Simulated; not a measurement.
Task: The curium ion Cm62+, configuration [Ar] 3d10 4s2 4p4 (the NIST ground configuration). Calculated with a radial shooting solver on a logarithmic mesh with Libxc functionals: non-relativistic Kohn-Sham, LB94 model potential, spin-polarised, spherical densities, point nucleus; open shells are filled with parallel spins first (spin-orbit coupling, left out, can overturn this in heavy ions); relativity is left out, which matters for an element this heavy. Some entries of the table are withheld. Estimate them.

| orbital | occ. | eigenvalue (eV) | r(max) (bohr) |
|---|---|---|---|
| 1s up | 1 | -113728.7 | 0.01046 |
| 1s down | 1 | -113728.6 | 0.01046 |
| 2s up | 1 | -22961.11 | 0.05643 |
| 2s down | 1 | -22959.70 | 0.05643 |
| 2p up | 3 | -22385.41 | 0.04364 |
| 2p down | 3 | -22382.84 | 0.04364 |
| 3s up | 1 | -8439.030 | 0.1507 |
| 3s down | 1 | -8438.783 | 0.1507 |
| 3p up | 3 | -8164.231 | 0.1409 |
| 3p down | 3 | -8163.433 | 0.1409 |
| 3d up | 5 | -7661.828 | (1) |
| 3d down | 5 | -7660.895 | (2) |
| 4s up | 1 | -4272.475 | 0.3058 |
| 4s down | 1 | -4266.836 | 0.3054 |
| 4p up | 3 | -4147.255 | 0.2996 |
| 4p down | 1 | -4142.316 | 0.2992 |

Result: 
(1) 3d up r(max) (bohr): 0.1092
(2) 3d down r(max) (bohr): 0.1092

Run time: the run behind this took 0.16 s on one thread (processor not recorded).
